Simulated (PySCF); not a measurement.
## Computed vibrations of Tb(CH3)3

Tb(CH3)3 (singlet in the valence; each metal's 4f electrons, 8 of them, lie in its core potential, out of spins and levels). PySCF 2.14.0, RKS PBE0, Tb lcecp-1-SVP with ECP54, C def2-SVP, H def2-SVP; non-relativistic Hamiltonian with scalar-relativistic core potentials where named; density fitting; no spin-orbit coupling. Central differences of gradients.

```xyz
13

Tb    0.0000    0.0000    0.0000
C     2.4014   -0.0155    0.0000
H     2.8288    0.5123   -0.8778
H     2.8288    0.5123    0.8778
H     2.8617   -1.0231    0.0000
C    -1.1872    2.0874    0.0000
H    -1.8580    2.1936   -0.8778
H    -1.8580    2.1936    0.8778
H    -0.5448    2.9899    0.0000
C    -1.2141   -2.0719    0.0000
H    -0.9707   -2.7059   -0.8778
H    -0.9707   -2.7059    0.8778
H    -2.3169   -1.9668    0.0000
```

Run from Python with OMP_NUM_THREADS=2. Where DIIS fails, smearing, a level shift and second-order steps follow.
It took 79 s on 2 threads of Intel(R) Xeon(R) 6975P-C (Granite Rapids), on a shared host.

(1) What are the harmonic wavenumbers and infrared intensities?

(2) Is this a minimum?

An lcecp potential fixes the number of 4f electrons, so in runs with it no electron can move into or out of that shell.

Results:

(1) Modes are labelled in C3h; negative numbers are unstable modes, those under 60 cm⁻¹ near the noise; a finer grid moves soft modes by up to 10 cm⁻¹.
```tsv
cm⁻¹	km/mol	symmetry
-79	–	a''
-44	–	e''
-44	–	e''
-38	–	a''
98	0.6	e'
98	0.6	e'
338	0.0	e''
338	0.0	e''
341	0.0	a'
343	149.9	a''
389	52.4	e'
389	52.4	e'
422	0.0	a'
493	93.9	e'
493	93.9	e'
1152	23.5	e'
1152	23.5	e'
1155	0.0	a'
1405	4.0	e'
1405	4.0	e'
1405	0.0	a'
1407	2.4	a''
1409	0.0	e''
1409	0.0	e''
2984	11.1	e'
2984	11.1	e'
2986	0.0	a'
3066	0.0	e''
3066	0.0	e''
3066	77.2	a''
3085	0.0	a'
3086	30.7	e'
3086	30.7	e'
```

(2) No: 4 unstable; the lowest moves the atoms so:
```
Tb   0.00  0.00 -0.05
C    0.00  0.00  0.17
H    0.03 -0.23  0.05
H   -0.03  0.23  0.05
H    0.00  0.00  0.44
C    0.00  0.00  0.17
H    0.18  0.14  0.05
H   -0.18 -0.14  0.05
H    0.00  0.00  0.44
C    0.00  0.00  0.17
H   -0.21  0.08  0.05
H    0.21 -0.08  0.05
H    0.00  0.00  0.44
```
